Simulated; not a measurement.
FH2NSeSi: structure from calculated spectroscopic constants

These gas-phase data were calculated for one isomer of FH2NSeSi at B3LYP-D3(BJ)/def2-SVP (harmonic, unscaled wavenumbers; equilibrium rotational constants with average atomic masses):

* rotational constants: 8.175, 1.906, 1.546 GHz
* all wavenumbers above 1500 cm⁻¹: 3689, 3579, 1515

Candidates:

(1) `N[Si](F)=[Se]`, a singlet
(2) `[H]/N=[Si](\F)[SeH]`, a singlet
(3) `F[Si@@H]1N[Se]1`, a singlet

Q: Which structure fits?

A: Candidate (1). No mode falls between 2000 and 2380 cm⁻¹, where the Si–H stretch of (3) would stand. 2 modes lie between 3250 and 3800 cm⁻¹, one for each N–H bond, while (2) has 1.

The same quantities for all candidates:

```tsv
	rotational constants (GHz)	wavenumbers above 1500 cm⁻¹	E above the lowest, B3LYP-D3(BJ)/def2-SVP (kcal/mol)
(1)	8.175, 1.906, 1.546	3689, 3579, 1515	0.0
(2)	6.728, 2.069, 1.582	3618, 2420	38.3
(3)	8.904, 2.156, 1.934	3504, 2325	44.1
```

Harmonic stretches to hydrogen usually lie a few per cent above observed fundamentals. Each candidate is one conformer. Programs: an electronic-structure code.

Cost: 6 timed runs behind this (inputs of 6 atoms) took 6.9 to 27 s of wall time each (median 17 s), on 2 threads of Intel Xeon 6975P-C (Granite Rapids). Launch command: `dft run input.yaml --threads 2 --pin off --max-ram 4350MiB --events-out events.jsonl --progress --plain --runs-dir runs`. The hosts were shared, and the program was a development build.
